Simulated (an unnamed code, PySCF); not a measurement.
The unnamed-code input:
Unnamed-code input:
```yaml
crystal:
  periodic: [false, false, false]
  atoms:
    - {symbol: C, position_ang: [-2.04914420, -0.45445315, 0.14806888]}
    - {symbol: C, position_ang: [-0.64124593, -1.00220188, 0.21913453]}
    - {symbol: Se, position_ang: [0.71337818, 0.37887409, -0.09588612]}
    - {symbol: H, position_ang: [-2.23218711, -0.02019261, -0.83311408]}
    - {symbol: H, position_ang: [-2.77920323, -1.24914349, 0.32796763]}
    - {symbol: H, position_ang: [-2.18435615, 0.32680510, 0.89383038]}
    - {symbol: H, position_ang: [-0.48249987, -1.77457165, -0.53654602]}
    - {symbol: H, position_ang: [-0.43427087, -1.42468630, 1.20476971]}
basis:
  gaussian:
    orbitals: def2-SVP
hamiltonian:
  xc: pbe0
total_charge: -1
accuracy: high
```

Task: Convert this to an input for PySCF.

Result: One answer among several that fit: 
```python
from pyscf import gto, scf, dft

mol = gto.M(
    atom='''
C    -2.04914420   -0.45445315    0.14806888
C    -0.64124593   -1.00220188    0.21913453
Se    0.71337818    0.37887409   -0.09588612
H    -2.23218711   -0.02019261   -0.83311408
H    -2.77920323   -1.24914349    0.32796763
H    -2.18435615    0.32680510    0.89383038
H    -0.48249987   -1.77457165   -0.53654602
H    -0.43427087   -1.42468630    1.20476971
''',
    basis='def2-svp',
    charge=-1,
    verbose=3,
)

mf = dft.RKS(mol)
mf.xc = 'pbe0'
mf.grids.atom_grid = (99, 590)
mf.grids.prune = None
mf.kernel()
```

Both were run: the unnamed code gave -2480.057058 Eh and PySCF -2480.057059 Eh, 0.000 mEh apart.
